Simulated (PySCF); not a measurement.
C$_{3}$H$_{11}$AlO, triplet, geometry from GFN2-xTB (such geometries of metal compounds can be far from the true shape) (a higher spin typed on purpose: for a closed-shell molecule this is an excited state); DF-LC-WPBE/6-31G* (PySCF).

Input for PySCF:
```python
from pyscf import gto, scf, dft

mol = gto.Mole()
mol.atom = '''
    Al    0.058149   -0.688594   -0.144832
    C     1.270967    0.878045   -1.064865
    H     2.330773    0.747483   -0.896085
    H     0.947658    1.858684   -0.730408
    H     1.032544    0.738046   -2.111705
    C     1.499795   -0.217814    1.471345
    H     1.717035    0.808340    1.762916
    H     2.420585   -0.721530    1.191382
    H     1.041167   -0.752127    2.303607
    C    -1.490032   -0.300498   -1.496626
    H    -1.759232    0.740690   -1.720394
    H    -2.411210   -0.809938   -1.187494
    H    -1.201686   -0.755218   -2.449185
    O    -1.199801    0.406479    1.193259
    H    -1.971861    0.759030    0.741048
    H    -0.987683    0.928024    1.973936
'''
mol.basis = '6-31g*'
mol.charge = 0
mol.spin = 2
mol.verbose = 5
mol.build()

mf = dft.UKS(mol)
mf.xc = 'lc_wpbe'
mf = mf.density_fit(auxbasis='def2-universal-jkfit')
mf.kernel()
```

What the program printed (banner, timings and long lists left out):

```
PySCF version 2.14.0

[INPUT] verbose = 5
[INPUT] max_memory = 4000
[INPUT] num. atoms = 16
[INPUT] num. electrons = 50
[INPUT] charge = 0
[INPUT] spin (= nelec alpha-beta = 2S) = 2
[INPUT] symmetry False subgroup None
[INPUT] Mole.unit = angstrom
[INPUT] Symbol           X                Y                Z      unit          X                Y                Z       unit  Magmom
[...]
[INPUT] ---------------- BASIS SET ----------------
[INPUT] l, kappa, [nprim/nctr], expnt,             c_1 c_2 ...
[INPUT] H
[...]
                                2.8253937         0.23472695
                                0.6401217         0.81375733
[...]
[INPUT] O
[...]
                                825.23495         0.0139501
                                188.04696         0.0684451
                                52.9645           0.2327143
                                16.89757          0.470193
                                5.7996353         0.3585209
[...]
                                3.5999336         -0.1480263
                                1.0137618         1.130767
[...]
                                3.5999336         0.3397528
                                1.0137618         0.7271586
[...]
[INPUT] C
[...]
                                457.36951         0.0140373
                                103.94869         0.0688426
                                29.210155         0.2321844
                                9.286663          0.4679413
                                3.163927          0.362312
[...]
                                1.8812885         -0.1608542
                                0.5442493         1.1434564
[...]
                                1.8812885         0.316424
                                0.5442493         0.7443083
[...]
[INPUT] Al
[...]
                                2098.75           0.0148599
                                477.705           0.0728494
                                134.36            0.24683
                                42.8709           0.487258
                                14.5189           0.323496
[...]
                                57.4419           -0.037408
                                18.2859           -0.114487
                                6.59914           0.115635
                                2.49049           0.612595
                                0.94454           0.393799
[...]
                                0.39759           0.00144583
                                0.160095          1.09279
[...]
                                57.4419           0.033199
                                18.2859           0.136282
                                6.59914           0.330476
                                2.49049           0.449146
                                0.94454           0.265704
[...]
                                0.39759           0.244533
                                0.160095          0.804934
[...]
nuclear repulsion = 231.461838435922
number of shells = 54
number of NR pGTOs = 203
number of NR cGTOs = 96
basis = 6-31g*
ecp = {}

******** <class 'pyscf.df.df_jk.DFUKS'> ********
method = DFUKS
initial guess = minao
damping factor = 0
level_shift factor = 0
DIIS = <class 'pyscf.scf.diis.CDIIS'>
diis_start_cycle = 1
diis_space = 8
diis_damp = 0
SCF conv_tol = 1e-09
SCF conv_tol_grad = None
SCF max_cycles = 50
direct_scf = False
number electrons alpha = 26  beta = 24
XC library pyscf.dft.libxc version 7.1.2
    S. Lehtola, C. Steigemann, M. J. T. Oliveira, and M. A. L. Marques,  SoftwareX 7, 1–5 (2018)
XC functionals = lc_wpbe
    O. A. Vydrov and G. E. Scuseria,  J. Chem. Phys. 125, 234109 (2006)
radial grids:
    Treutler-Ahlrichs [JCP 102, 346 (1995); DOI:10.1063/1.469408] (M4) radial grids

becke partition: Becke, JCP 88, 2547 (1988); DOI:10.1063/1.454033
pruning grids: <function nwchem_prune>
grids dens level: 3
symmetrized grids: False
atomic radii adjust function: <function treutler_atomic_radii_adjust>
small_rho_cutoff = 0
Set gradient conv threshold to 3.16228e-05
atom Al rad-grids = 80, ang-grids = [ 50  50  50  50  50  50  50  50  50  50  50  50  50  50  50  50  50  50
  50  50  50  50  50  86  86  86  86  86  86  86  86  86  86  86  86  86
 350 350 350 350 350 350 350 350 350 434 434 434 434 434 434 434 434 434
 434 434 434 434 434 434 434 434 434 350 350 350 350 350 350 350 350 350
 350 350 350 350 350 350 350 350]
atom C rad-grids = 75, ang-grids = [ 50  50  50  50  50  50  50  50  50  50  50  50  50  50  50  50  50  50
  50  50  50  50  86  86  86  86  86  86  86  86  86  86 266 266 266 266
 266 266 302 302 302 302 302 302 302 302 302 302 302 302 302 302 302 302
 302 302 302 302 266 266 266 266 266 266 266 266 266 266 266 266 266 266
 266 266 266]
atom H rad-grids = 50, ang-grids = [ 50  50  50  50  50  50  50  50  50  50  50  50  50  50  50  86  86  86
  86 266 266 266 266 266 302 302 302 302 302 302 302 302 302 302 302 302
 302 266 266 266 266 266 266 266 266 266 266 266 266 266]
atom O rad-grids = 75, ang-grids = [ 50  50  50  50  50  50  50  50  50  50  50  50  50  50  50  50  50  50
  50  50  50  50  50  86  86  86  86  86  86  86  86  86 266 266 266 266
 266 266 266 302 302 302 302 302 302 302 302 302 302 302 302 302 302 302
 302 302 302 302 302 266 266 266 266 266 266 266 266 266 266 266 266 266
 266 266 266]
tot_boxes 3536, boxes in each direction [15 11 14]
Padding 0 grids
tot grids = 183504
nelec by numeric integration = [24.99044564 24.99044564]
num shells = 204, num cGTOs = 628
Create RSH-DF object <pyscf.df.df.DF object> for omega=0.4
******** <class 'pyscf.df.df.DF'> ********
auxbasis = auxmol.basis = def2-universal-jkfit
num shells = 204, num cGTOs = 628
cond = -1.589e+16, drop 149 bfns
size of aux basis 479
int3c2e [1/1], AO [0:54], nrow = 4656
E1 = -1057.5584632523164  E2 = 387.932373219384  Ecoul = 435.03732469146945  Exc = -47.104951472085496
init E= -438.16425159701
cond(S) = 341.054754078372

  alpha mo_energy =
[...]
   0.21664279   0.22441952   0.26018596   0.27008282   0.28135746
   0.28839416   0.29328631   0.31222524   0.31827673   0.35099335
   0.3743369    0.39858887   0.43786196   0.46458588   0.53424403
   0.57169654   0.60060917   0.65935606   0.70003228   0.72457272
   0.7304603    0.77183251   0.79885239   0.82129844   0.85042302
   0.89386288   0.93679727   0.94995487   0.96485335   1.00855939
   1.03087826   1.03362939   1.03908177   1.05143887   1.05667533
   1.06651086   1.07440694   1.12908619   1.15750865   1.17943688
   1.20781713   1.24962204   1.29100509   1.45013088   1.49380485
   1.6351968    1.78690611   1.7959251    1.8148333    1.81662754
   1.8321137    1.85353347   1.89048325   1.89478357   2.08948196
   2.14221228   2.19214051   2.25471434   2.36091375   2.38447614
   2.40696007   2.4143803    2.43076652   2.44255391   2.45050267
   2.69173639]
  beta  mo_energy =
[-5.55812649e+01 -1.90446120e+01 -1.01014034e+01 -1.00827592e+01
 -1.00454031e+01 -4.11727889e+00 -2.71333087e+00 -2.70816240e+00
 -2.70633376e+00 -1.20310864e+00 -8.18617496e-01 -7.90575335e-01
 -7.77023701e-01 -7.26837984e-01 -6.09050331e-01 -5.27406031e-01
 -5.25336169e-01 -5.02979717e-01 -4.96925086e-01 -4.91543292e-01
 -4.70995613e-01 -4.66301802e-01 -3.99671248e-01 -3.21797508e-01
 -2.46798400e-02  7.05407487e-02  1.20895358e-01  1.55215720e-01
  1.79414011e-01  2.21118909e-01  2.29313693e-01  2.38397128e-01
  2.69280634e-01  2.81974217e-01  2.89875920e-01  3.00024640e-01
  3.05473625e-01  3.20156493e-01  3.30008172e-01  3.66611568e-01
  3.96546859e-01  4.13980021e-01  4.46288130e-01  4.79865810e-01
  5.43597843e-01  5.99583873e-01  6.14353400e-01  6.88639797e-01
  7.22305636e-01  7.44368636e-01  7.46521338e-01  7.83086617e-01
  8.13435029e-01  8.42062503e-01  8.66510015e-01  9.07531601e-01
  9.47031459e-01  9.56421999e-01  9.77110970e-01  1.01155212e+00
  1.03511320e+00  1.04203350e+00  1.04640988e+00  1.05832497e+00
  1.06337889e+00  1.07294107e+00  1.08019753e+00  1.13922771e+00
  1.16676373e+00  1.18309234e+00  1.21305653e+00  1.25207142e+00
  1.29730859e+00  1.45483095e+00  1.50581325e+00  1.64106816e+00
  1.80276360e+00  1.81160329e+00  1.83689161e+00  1.83949674e+00
  1.86050369e+00  1.86786237e+00  1.90393177e+00  1.90673293e+00
  2.10578438e+00  2.17647273e+00  2.22412115e+00  2.26933175e+00
  2.36459035e+00  2.40066771e+00  2.42359242e+00  2.43021679e+00
  2.44415767e+00  2.45136126e+00  2.45719544e+00  2.69214993e+00]
multiplicity <S^2> = 2.0149695  2S+1 = 3.0099631
nelec by numeric integration = [26.00001934 24.00002023]
E1 = -1061.8907250974057  E2 = 392.1935684687159  Ecoul = 439.59259299605327  Exc = -47.39902452733734
cycle= 15 E= -438.235318192768  delta_E= -6.73e-10  |g|= 6.26e-06  |ddm|= 7.89e-05
  alpha mo_energy =
[-55.58284778 -19.04486869 -10.11054194 -10.09060811 -10.04757876
  -4.11965537  -2.71566035  -2.71266732  -2.70776672  -1.20355471
  -0.8419617   -0.81202807  -0.78464714  -0.7275081   -0.61347835
  -0.5367741   -0.53288733  -0.51123111  -0.50696906  -0.49783293
  -0.4782524   -0.47050231  -0.45703423  -0.37073343  -0.33917312
  -0.21878198   0.10282143   0.13823742   0.16455223   0.21380442
   0.21664313   0.22442      0.26018637   0.27008344   0.28135804
   0.28839432   0.29328694   0.31222573   0.31827735   0.35099375
   0.37433739   0.3985891    0.43786232   0.46458583   0.53424438
   0.571697     0.60060958   0.65935707   0.70003234   0.72457338
   0.73046077   0.77183287   0.79885294   0.82129917   0.85042379
   0.89386327   0.93679804   0.94995579   0.96485433   1.00856016
   1.03087918   1.03362998   1.03908253   1.05143949   1.0566761
   1.06651246   1.07440813   1.1290869    1.15750932   1.17943824
   1.20781757   1.24962301   1.2910059    1.45013214   1.49380535
   1.63519769   1.78690722   1.79592642   1.81483349   1.81662862
   1.83211416   1.85353499   1.89048523   1.89478535   2.08948338
   2.14221157   2.19214198   2.25471656   2.36091443   2.38447767
   2.40696007   2.41438178   2.43076645   2.44255615   2.45050509
   2.69173716]
  beta  mo_energy =
[-5.55812661e+01 -1.90446087e+01 -1.01013996e+01 -1.00827594e+01
 -1.00453966e+01 -4.11727967e+00 -2.71333166e+00 -2.70816321e+00
 -2.70633459e+00 -1.20310741e+00 -8.18616504e-01 -7.90574749e-01
 -7.77021724e-01 -7.26836882e-01 -6.09049198e-01 -5.27404972e-01
 -5.25335043e-01 -5.02978767e-01 -4.96925192e-01 -4.91543000e-01
 -4.70993667e-01 -4.66299919e-01 -3.99670337e-01 -3.21796070e-01
 -2.46795943e-02  7.05404278e-02  1.20895670e-01  1.55215937e-01
  1.79414204e-01  2.21119314e-01  2.29314188e-01  2.38397334e-01
  2.69281027e-01  2.81974766e-01  2.89876693e-01  3.00025203e-01
  3.05473727e-01  3.20156957e-01  3.30008686e-01  3.66611910e-01
  3.96547148e-01  4.13980375e-01  4.46288456e-01  4.79866155e-01
  5.43598377e-01  5.99584289e-01  6.14353917e-01  6.88640581e-01
  7.22306167e-01  7.44369000e-01  7.46521988e-01  7.83087104e-01
  8.13435748e-01  8.42063132e-01  8.66510759e-01  9.07532038e-01
  9.47032411e-01  9.56422723e-01  9.77112083e-01  1.01155295e+00
  1.03511425e+00  1.04203409e+00  1.04641069e+00  1.05832576e+00
  1.06337952e+00  1.07294257e+00  1.08019853e+00  1.13922839e+00
  1.16676453e+00  1.18309365e+00  1.21305705e+00  1.25207242e+00
  1.29730938e+00  1.45483220e+00  1.50581374e+00  1.64106906e+00
  1.80276459e+00  1.81160446e+00  1.83689325e+00  1.83949699e+00
  1.86050529e+00  1.86786341e+00  1.90393381e+00  1.90673464e+00
  2.10578553e+00  2.17647276e+00  2.22412246e+00  2.26933409e+00
  2.36459107e+00  2.40066922e+00  2.42359251e+00  2.43021847e+00
  2.44415876e+00  2.45136259e+00  2.45719782e+00  2.69215074e+00]
multiplicity <S^2> = 2.0149693  2S+1 = 3.009963
nelec by numeric integration = [26.00001934 24.00002023]
E1 = -1061.890690913682  E2 = 392.1935342848944  Ecoul = 439.5925541921367  Exc = -47.39901990724228
Extra cycle  E= -438.235318192865  delta_E= -9.78e-11  |g|= 4.28e-06  |ddm|= 2.09e-05
converged SCF energy = -438.235318192865  <S^2> = 2.0149693  2S+1 = 3.009963
```
